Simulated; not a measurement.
Reactions of CH$_{5}$ClSi (`C[SiH2]Cl`).

Calculated with an electronic-structure code (gas phase, PBE0-D4/def2-TZVP geometries, no zero-point term in ΔE). CBS: MP2 limit from def2 TZ/QZ plus the TZ coupled-cluster correction, frozen cores. This one scheme is used for every species, atoms too. Functionals use def2-TZVPP. No spin–orbit coupling; open shells (•) take unrestricted orbitals. Spin–orbit coupling would lower the free atoms: a little for Cl. Elements past krypton have def2 core potentials. Bonds to As, Ga, Ge, Zr are less sure, by a few kJ/mol each and by 10 to 20 or more in all where they break to atoms, as the def2 sets lack core-valence functions. Scalar relativity is left out up to krypton. Each species was taken in one conformer, which may not be the lowest.

```
                                                                              reaction  B2PLYP (eV)  ωB97X-V (eV)  CCSD(T)/CBS(def2) (eV)
                                            `C[SiH2]Cl` + `OBO` → `C[SiH2]B(O)O` + HCl         1.46          1.40                    1.41
                                                 `C[SiH2]Cl` + Cl• → `C[SiH]Cl`• + HCl        -0.40         -0.37                   -0.41
`C[SiH2]Cl` + `[CH3][Zr]([NH2])([OH])[OH]` → `C[O][Zr]([CH3])([NH2])[OH]` + `[SiH3]Cl`         0.95          0.97                    1.02
                                       `C[SiH2]Cl` + `O[AsH2]` → `C[SiH2][AsH]O` + HCl         0.82          0.80                    0.77
                         `C[SiH2]Cl` + `BS[Si](N)(O)F` → `BS[SiH](C)Cl` + `N[SiH](O)F`        -0.04         -0.02                   -0.05
                                `C[SiH2]Cl` + `[OH][GeH3]` → `Cl[SiH2][O][GeH3]` + CH₄        -1.29         -1.25                   -1.27
                              `C[SiH2]Cl` + `[CH3][AlH2]` → `[CH3][AlH][SiH2]Cl` + CH₄        -0.02         -0.03                   -0.04
               `C[SiH2]Cl` + `[BH2][GeH]1[CH2][O]1` → `Cl[SiH2][GeH]1[CH2][O]1` + `BC`        -0.05         -0.12                   -0.04
                                   `C[SiH2]Cl` + `O[SiH2]S` → `O[SiH2]S[SiH2]Cl` + CH₄        -0.66         -0.68                   -0.71
       `C[SiH2]Cl` + `[BH2][GaH][CH2][SiH2]F` → `F[SiH2]C[SiH2]Cl` + `[BH2][GaH][CH3]`         0.14          0.16                    0.15
```

Largest T1 diagnostic: 0.018, for `[BH2][GeH]1[CH2][O]1`.

Wall times of runs on species here (2 to 15 atoms): PBE0-D4/def2-TZVPP single point (26 runs), 0.2 to 9.6 s each on 2 to 4 threads, plus one NVIDIA H100 GPU for 2 of the runs; wB97X-V/def2-TZVPP single point (26 runs), 0.6 to 22 s each on 2 to 4 threads, plus one NVIDIA H100 GPU for 2 of the runs; PBE0-D4/def2-TZVP relaxation (26 runs), 0.65 s to 7.7 min each on 2 to 4 threads, plus one NVIDIA H100 GPU for 3 of the runs; PBE0-D4/def2-TZVP vibrational analysis (20 runs), 1.5 s to 7.6 min each on 2 to 4 threads, plus one NVIDIA H100 GPU for 2 of the runs. They ran on various AMD EPYC, Arm Neoverse and Intel Xeon processors (where recorded). Some hosts and some GPUs were shared, so the times are rough. The program was a development build.
